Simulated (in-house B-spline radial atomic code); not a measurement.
Pa⁴²⁺: [Kr] 4d10 4f3

Level of theory: Dirac-Kohn-Sham PBEsol, spherical fractional occupations, Fermi nucleus of rms radius 5.69952 fm; calculated with a radial B-spline atomic code at the basis-set limit.

Effective charges: Z_r = [3n² - l(l+1)]/(2<r>) from the radius, Z_e = n√(-2ε) from the energy, and Slater's rules. Values are occupation-weighted means over j. An effective charge above Z reflects the relativistic contraction of the inner shells.

```tsv
shell	electrons	ε (eV)	<r> (bohr)	Z_r	Z_e	Slater
1s	2	-114370	0.01389	108.03	91.68	90.70
2s	2	-22717	0.05752	104.32	81.72	86.85
2p	6	-19567	0.05334	93.75	75.85	86.85
3s	2	-7017.7	0.149	90.61	68.13	79.75
3p	6	-6121.6	0.1517	82.38	63.63	79.75
3d	10	-5202.4	0.1391	75.46	58.66	69.85
4s	2	-2927.8	0.3102	77.36	58.68	63.25
4p	6	-2609.5	0.3259	70.58	55.40	63.25
4d	10	-2256.9	0.3302	63.61	51.52	51.85
4f	3	-1934.3	0.3083	58.39	47.69	44.30
```

The least bound orbital is 4f7/2 at -1928 eV, while the most diffuse is 4p3/2 (<r> = 0.3356 bohr against 0.3098 bohr): energy order and size order differ.

Spin-orbit splittings of the orbital energies (j = l + 1/2 above j = l - 1/2 when positive): 2p 3623 eV, 3p 842.2 eV, 3d 172.2 eV, 4p 251.6 eV, 4d 49.98 eV, 4f 14.74 eV.

For the 1s electron the small component carries 12.4 % of the norm, the zero-frequency Breit interaction raises the level by 491.2 eV, self-energy by 335 eV, and vacuum polarisation lowers it by 82.23 eV.

The density falls to 0.001 bohr⁻³ at 0.959 bohr; Σ<r²> = 2.9821 bohr² gives, by the non-relativistic formula and without the paramagnetism of open shells, a Langevin diamagnetic susceptibility of -2.362×10⁻⁶ cm³/mol.

The run behind this took 0.91 s of wall time on one thread (processor not recorded).
